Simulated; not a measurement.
Q: The mean radii <r> (bohr) of the occupied orbitals of an atom or ion are listed with their occupations. All-electron calculation, Dirac Kohn-Sham, PBE, spin-unpolarised, spherical densities, point nucleus. Program: a radial shooting solver on a logarithmic mesh with Libxc functionals.

| orbital | occ. | <r> |
|---|---|---|
| 1s1/2 | 2 | 0.01119 |
| 2s1/2 | 2 | 0.04609 |
| 2p1/2 | 2 | 0.03659 |
| 2p3/2 | 4 | 0.04864 |
| 3s1/2 | 2 | 0.1211 |
| 3p1/2 | 2 | 0.1129 |
| 3p3/2 | 4 | 0.1344 |
| 3d3/2 | 4 | 0.1151 |
| 3d5/2 | 6 | 0.1211 |
| 4s1/2 | 2 | 0.2607 |
| 4p1/2 | 2 | 0.2574 |
| 4p3/2 | 4 | 0.2977 |
| 4d3/2 | 4 | 0.2904 |
| 4d5/2 | 6 | 0.3016 |
| 4f5/2 | 6 | 0.2827 |
| 4f7/2 | 8 | 0.2880 |
| 5s1/2 | 2 | 0.5249 |
| 5p1/2 | 2 | 0.5389 |
| 5p3/2 | 4 | 0.6224 |
| 5d3/2 | 4 | 0.6733 |
| 5d5/2 | 6 | 0.7009 |
| 6s1/2 | 2 | 1.141 |
| 6p1/2 | 2 | 1.259 |
| 6p3/2 | 4 | 1.533 |
| 5f5/2 | 6 | 0.9284 |
| 5f7/2 | 8 | 0.9583 |
| 7s1/2 | 2 | 3.036 |
| 6d3/2 | 1 | 2.366 |

Name the element and its charge. Open shells, if any, fill j = l - 1/2 first.

A: Z = 104, rutherfordium, charge +1: Rf+ in [Rn] 5f14 6d1 7s2. The 1s radius gives Z: for a bare nucleus <r> = (2 gamma + 1)/(2Z) with gamma = sqrt(1 - (Z/c)^2), 0.01107 bohr for Z = 104, and screening makes it slightly larger (0.01119 here). The occupations add up to 103, and the charge is Z minus that.

Run time: the run behind this needed 0.23 s of wall time on one thread of Arm Neoverse V2. The host was shared, so the time is rough.
